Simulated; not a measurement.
Nb III, 39 electrons, occupied as [Kr] 4d2.75 4f0.25 (fractional occupations, a model configuration). Method: Dirac Kohn-Sham, PBE, spin-unpolarised, spherical densities, finite nucleus; open shells fill j = l - 1/2 first; Fermi nuclear charge, rms radius 4.324 fm; computed with a radial shooting solver on a logarithmic mesh with Libxc functionals.

Unscreened Slater integrals over Kohn-Sham orbitals (cm^-1). Large and small components are both included. Empty in this configuration: 4d5/2.

| integral | value |
|---|---|
| F0(4f5/2,4f5/2) | 31488 |
| F2(4f5/2,4f5/2) | 16584 |
| F4(4f5/2,4f5/2) | 10831 |
| F0(4f5/2,4d3/2) | 40456 |
| F2(4f5/2,4d3/2) | 7737.8 |
| G1(4f5/2,4d3/2) | 4812.0 |
| G3(4f5/2,4d3/2) | 2744.4 |
| F0(4f5/2,4p3/2) | 40786 |
| F2(4f5/2,4p3/2) | 4630.8 |
| G2(4f5/2,4p3/2) | 1222.8 |
| G4(4f5/2,4p3/2) | 788.83 |
| F0(4f5/2,4p1/2) | 40796 |
| G2(4f5/2,4p1/2) | 1142.0 |
| F0(4f5/2,4d5/2) | 40444 |
| F2(4f5/2,4d5/2) | 7823.9 |
| F4(4f5/2,4d5/2) | 3322.2 |
| G1(4f5/2,4d5/2) | 4907.4 |
| G3(4f5/2,4d5/2) | 2799.7 |
| G5(4f5/2,4d5/2) | 1911.9 |
| F0(4d3/2,4d3/2) | 109810 |
| F2(4d3/2,4d3/2) | 54909 |
| F0(4d3/2,4p3/2) | 126090 |
| F2(4d3/2,4p3/2) | 60793 |
| G1(4d3/2,4p3/2) | 75036 |
| G3(4d3/2,4p3/2) | 45600 |
| F0(4d3/2,4p1/2) | 127030 |
| G1(4d3/2,4p1/2) | 74114 |
| F0(4d3/2,4d5/2) | 109360 |
| F2(4d3/2,4d5/2) | 54687 |
| G2(4d3/2,4d5/2) | 54673 |
| G4(4d3/2,4d5/2) | 35569 |
| F0(4p3/2,4p3/2) | 152430 |
| F2(4p3/2,4p3/2) | 80206 |
| F0(4p3/2,4p1/2) | 154150 |
| G2(4p3/2,4p1/2) | 80974 |
| F0(4p3/2,4d5/2) | 125410 |
| F2(4p3/2,4d5/2) | 60259 |
| G1(4p3/2,4d5/2) | 74158 |
| G3(4p3/2,4d5/2) | 45059 |
| F0(4p1/2,4p1/2) | 155950 |
| F0(4p1/2,4d5/2) | 126330 |
| G3(4p1/2,4d5/2) | 44443 |
| F0(4d5/2,4d5/2) | 108930 |
| F2(4d5/2,4d5/2) | 54473 |
| F4(4d5/2,4d5/2) | 35437 |

The calculation behind this took 0.18 s of wall time on one thread (processor not recorded).
